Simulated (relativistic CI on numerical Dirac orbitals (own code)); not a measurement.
Computed by Dirac-Coulomb-Breit CI, separate exchange-only KLI orbitals for each configuration, a model potential for QED, unscaled Slater integrals (own radial code, finite nucleus).

The strongest absorption lines from the ground level of an ion, among the configurations computed and to levels below about 19800 eV (vacuum wavelength in Å, gf): 0.7032 (0.85), 0.7675 (0.95), 0.7678 (1.5), 0.7680 (2), 0.7972 (0.7), 0.9292 (4.2), 0.9305 (1.3), 3.4026 (0.48).

(1) Which ion is it?
A. Fr LXXX
B. Md XCIV
C. Fr LXXVIII
D. Fr LXXXII

Results:

(1) A. Fr LXXX has 8 electrons and the ground level 2s²2p⁴ ³P2; the strongest line goes to 2s²2p³3d ³D°3. The pattern of lines fixes the number of electrons, and along that sequence the line energies rise steadily with the charge (about as its square where n changes within one kind of shell, about linearly where n is kept but much faster in heavy ions where fine structure, which grows about as Z⁴, sets the gap, and irregularly where shells cross), which fixes Z. Configurations outside the model, such as inner-shell arrays, can give stronger lines. At this charge energies of transitions that change n are usually good to better than 1 %, and those within a shell (Δn = 0) to a few per cent.

LS names give the leading component of a level, which can be under half, so a name can repeat, a term be missing and a line seem to break the LS rules.

Time and hardware: the calculation behind this took 0.94 s on one thread (processor not recorded).
